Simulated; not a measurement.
Total energies of CoBr(CO)4 (CoC4BrO4) from the program at PBE-D4/def2-TZVP, gas phase (1 Eh = 27.2114 eV = 2625.5 kJ/mol). The reference geometry is relaxed at PBE0-D4/def2-SVP.

| state | geometry | energy (Eh) |
| --- | --- | --- |
| charge 0 singlet | reference | -4409.51854 |
| charge 1 doublet | reference | -4409.19119 |
| charge 0 triplet | relaxed at PBE0-D4/def2-SVP | -4409.47409 |
| free Co atom (quartet) | – | -1382.48419 |
| free Br atom (doublet) | – | -2573.72072 |
| free C atom (triplet) | – | -37.79597 |
| free O atom (triplet) | – | -75.00967 |

Task: Work out the vertical ionisation energy to the doublet.

Result: E(charge 1 doublet) − E(charge 0 singlet) = -4409.19119 − (-4409.51854) = 0.32735 Eh = 8.91 eV. For comparison, −ε of the highest occupied level is 6.22 eV at this level, 2.69 eV less.

Task: Which of the charge 0 states is lowest, and how far above it are the others?

Result: The singlet. triplet: -4409.47409 − (-4409.51854) = 0.04445 Eh = 116.7 kJ/mol.

Task: What is the binding energy per atom against free atoms?

Result: Atoms: 1 × (-1382.48419) + 1 × (-2573.72072) + 4 × (-37.79597) + 4 × (-75.00967) = -4407.42747 Eh. Binding: -4407.42747 − (-4409.51854) = 2.09107 Eh = 56.90 eV, or 5.69 eV for each of 10 atoms (no zero-point energy, no counterpoise term).

At PBE-D4/def2-TZVP the gap within one spin of the charge 1 doublet nearly closes, so an electron or hole may be smeared out by delocalisation error.

Run times: 3 timed runs behind this (PBE-D4/def2-TZVP single point; inputs of 10 atoms) needed 5.5 to 34 s of wall time each, on 4 threads of Arm Neoverse V2. Launch command: `dft run in.yaml --threads 4 --pin off --events-out ev --progress --plain --max-ram 4787MiB`. The hosts were shared with other jobs. The program was a development build.
